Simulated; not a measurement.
C$_{2}$H$_{7}$AlFN, SMILES `[CH3][Al]([NH2])[CH2]F`. Charge 0, multiplicity 1.

Z-matrix (Å, degrees):
```
C
Al 1 1.945
H 1 1.094 2 110.8
H 1 1.093 2 112.7 3 121.1
H 1 1.094 2 110.8 3 -117.9
N 2 1.772 1 121.3 3 -121.0
C 2 1.987 1 122.5 3 59.0
H 6 1.007 2 124.6 1 0.0
H 6 1.007 2 125.7 1 -180.0
F 7 1.405 2 109.9 1 0.1
H 7 1.097 2 113.0 1 119.9
H 7 1.097 2 113.0 1 -119.7
```

What are the harmonic wavenumbers in cm⁻¹ at PBE0-D4/def2-TZVP (finite differences of forces, unscaled)? (An estimate is asked.)

The program gave: 28, 46, 97, 176, 185, 275, 368, 424, 538, 593, 604, 663, 682, 753, 836, 1026, 1222, 1240, 1274, 1439, 1442, 1457, 1572, 3017, 3040, 3062, 3115, 3130, 3606, 3694.

Is this a minimum?

Yes, all 30 modes are real.

Give the ideal-gas thermochemistry at 298.15 K and 1 bar (rigid rotor, harmonic oscillator; point group Cs, symmetry number 1).

Zero-point energy 236.9 kJ/mol; H(298) − E = 261.9 kJ/mol; entropy 385.2 J/(mol·K), of which translation 165.1, rotation 113.5, vibration 106.6; G(298) − E = 147.1 kJ/mol. Modes under 100 cm⁻¹ are hindered rotations or soft bends, so the harmonic entropy is rough.

And at 400, 500, 600, 800 and 1000 K?


| T (K) | H − E (kJ/mol) | S (J/mol/K) | G − E (kJ/mol) |
| --- | --- | --- | --- |
| 400 | 275.8 | 425.0 | 105.8 |
| 500 | 291.3 | 459.6 | 61.5 |
| 600 | 308.3 | 490.6 | 14.0 |
| 800 | 346.0 | 544.6 | -89.7 |
| 1000 | 387.4 | 590.8 | -203.4 |

Rotational constants (cm⁻¹)?

0.1688, 0.08207, 0.05636.

Wall times of runs on this molecule (12 atoms): PBE0-D4/def2-TZVP relaxation, 18 s; PBE0-D4/def2-TZVP vibrational analysis, 58 s. They ran on 4 threads of AMD EPYC 9R45. The hosts were shared, so the times are rough. The program was a development build.
